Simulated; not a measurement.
Reactions of `B[Se][GeH3]`.

Computed with an electronic-structure code on PBE0-D4/def2-TZVP structures; ΔE is electronic, products minus reactants. CCSD(T)/CBS is the MP2 limit (def2-TZVPP, def2-QZVPP) plus CCSD(T) − MP2 in def2-TZVPP, frozen cores. This one scheme is used for every species. DFT in def2-TZVPP. B3LYP here is the variant with VWN-RPA as its local correlation; programs differ in this. For Ge, Se outer-core shells are correlated without core-valence functions, which leaves a few kJ/mol of doubt a bond. Scalar relativity is left out up to krypton. One conformer a species, not always the lowest.

```csv
reaction,MP2/CBS(def2) (kJ/mol),B2PLYP (kJ/mol),B3LYP-D4 (kJ/mol),CCSD(T)/CBS(def2) (kJ/mol)
`B[Se][GeH3]` + `CC` → `B[Se]CC` + GeH₄,90,91,90,88
`B[Se][GeH3]` + `C[SiH](C)C#N` → `C[SiH]([GeH3])C#N` + `B[Se]C`,91,86,83,85
`B[Se][GeH3]` + H₂ → `B[SeH]` + GeH₄,45,28,32,34
`B[Se][GeH3]` + H₂ → `[GeH3][SeH]` + BH₃,87,73,75,80
`B[Se][GeH3]` + `C=C1C[SiH]1[SiH3]` → `B[SiH]1CC1=C` + `[SiH3][Se][GeH3]`,37,39,37,39
`B[Se][GeH3]` → `B[SeH]` + `[GeH2]`,243,214,207,223
`B[Se][GeH3]` + `[OH][AlH][OH]` → `B[O][AlH][OH]` + `[GeH3][SeH]`,-44,-58,-60,-48
`B[Se][GeH3]` + `[CH3][Al]([CH3])[NH2]` → `B[NH][Al]([CH3])[CH3]` + `[GeH3][SeH]`,-36,-45,-46,-39
`B[Se][GeH3]` + GeH₄ → `[GeH3][Se][GeH3]` + BH₃,31,37,35,35
`B[Se][GeH3]` + CH₃SH → `C[S][GeH3]` + `B[SeH]`,11,10,10,10
```

Largest T1 diagnostic: 0.016, for `B[SiH]1CC1=C`.

Wall-clock times of runs on species here (2 to 14 atoms): PBE0-D4/def2-TZVPP single point (22 runs), 0.05 to 4.3 s each; PBE0-D4/def2-TZVP vibrational analysis (19 runs), 0.15 s to 5.5 min each. They ran on 2 to 4 threads of various Arm Neoverse and Intel Xeon processors (where recorded). Some hosts were shared, so the times are rough. The program was a development build.
